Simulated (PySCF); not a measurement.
PySCF was given this input for the cation C4H9Te+. It is run as a closed-shell singlet; the triplet, which may well lie lower in such a cation, was not tried:
```python
from pyscf import gto, scf, dft

mol = gto.Mole()
mol.atom = '''
    C    -1.21496857    1.15570888   -1.63644689
    C    -0.71599883   -0.14097393   -1.06652327
    C     0.65826560   -0.57857170   -1.50768188
    C    -1.75450443   -1.22049247   -0.96014708
    Te    0.48207736    0.13130616    0.84593827
    H    -2.08176034    1.52024011   -1.08859853
    H    -1.53424090    0.98774796   -2.66612809
    H    -0.44707509    1.92869636   -1.64115046
    H     1.46570108   -0.52179477   -0.66404152
    H     0.69586907   -1.63400017   -1.77949510
    H     1.08461536    0.07810005   -2.26678253
    H    -2.62602512   -0.87678817   -0.40637109
    H    -1.36699880   -2.12279332   -0.48804040
    H    -2.09487037   -1.48135303   -1.96338776
'''
mol.basis = 'def2-svp'
mol.ecp = {'Te': 'def2-svp'}
mol.charge = 1
mol.verbose = 4
mol.build()

mf = dft.RKS(mol)
mf.xc = 'b3lyp'
mf.kernel()
```

**Question.** What does this run give for the nuclear repulsion energy, HOMO energy, Mulliken (on the basis functions themselves) charges in atom order, number of basis functions, total energy, HOMO-LUMO gap?

**Answer.** 
| Quantity | Result |
|---|---|
| nuclear repulsion energy | 273.8620 Eh |
| HOMO energy | -11.56 eV |
| Mulliken (on the basis functions themselves) charges in atom order | C1 0.13, C2 -0.50, C3 0.06, C4 0.13, Te5 0.47, H6 0.07, H7 0.07, H8 0.05, H9 0.10, H10 0.13, H11 0.13, H12 0.07, H13 0.05, H14 0.07 |
| number of basis functions | 127 |
| total energy | -425.501503 Ha |
| HOMO-LUMO gap | 2.27 eV |
